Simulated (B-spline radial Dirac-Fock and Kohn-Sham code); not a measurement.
Radiative decay of the 3d3/2 hole in Md⁺

System: Md⁺ in the configuration [Rn] 5f13 7s1.

The run's input, task.json:

```json
{"items": [{
  "Z": 101,
  "q": 1,
  "cfg": [[1, 0, 2], [2, 0, 2], [2, 1, 6], [3, 0, 2], [3, 1, 6], [3, 2, 10], [4, 0, 2], [4, 1, 6], [4, 2, 10], [4, 3, 14], [5, 0, 2], [5, 1, 6], [5, 2, 10], [5, 3, 13], [6, 0, 2], [6, 1, 6], [7, 0, 1]],
  "A": 258,
  "rrms": 5.8921,
  "do": ["binding", "quiet", "decay"],
  "holes": ["K", "L1", "L2", "L3", "M1", "M2", "M3", "M4", "M5", "N1", "N2", "N3", "N4", "N5", "N6", "N7"]
}]}
```

Command: `python xray_run.py task.json out`

Calculated with a radial finite-basis atomic code, using a relativistic independent-particle model: LDA orbitals of the hole state, radiative multipoles to third order, Auger rates from the Coulomb interaction with a continuum orbital, Dirac-Fock energies.

| line | multipole | energy (eV) | width (meV) | share (%) |
| --- | --- | --- | --- | --- |
| Mζ2 (M4-N2) | E1 | 3065.3 | 13.4 | 3.91 |
| M4-N3 | E1 | 3463.0 | 1.01 | 0.296 |
| Mβ (M4-N6) | E1 | – | 293 | 85.5 |
| M4-O2 | E1 | 4502.2 | 3.31 | 0.967 |
| M4-O3 | E1 | 4603.9 | 0.253 | 0.0740 |
| M4-P2 | E1 | 4853.1 | 0.550 | 0.161 |
| M4-O6 | E1 | 4885.7 | 31.0 | 9.06 |

The listed lines hold 100.0 % of the radiative rate. A dash stands for an energy that rests on an unreliable hole state. The radiative width is 0.342 eV in the length form and 0.345 eV in the velocity form; the two differ because the transition energies are not eigenvalue differences of the potential that gave the orbitals.
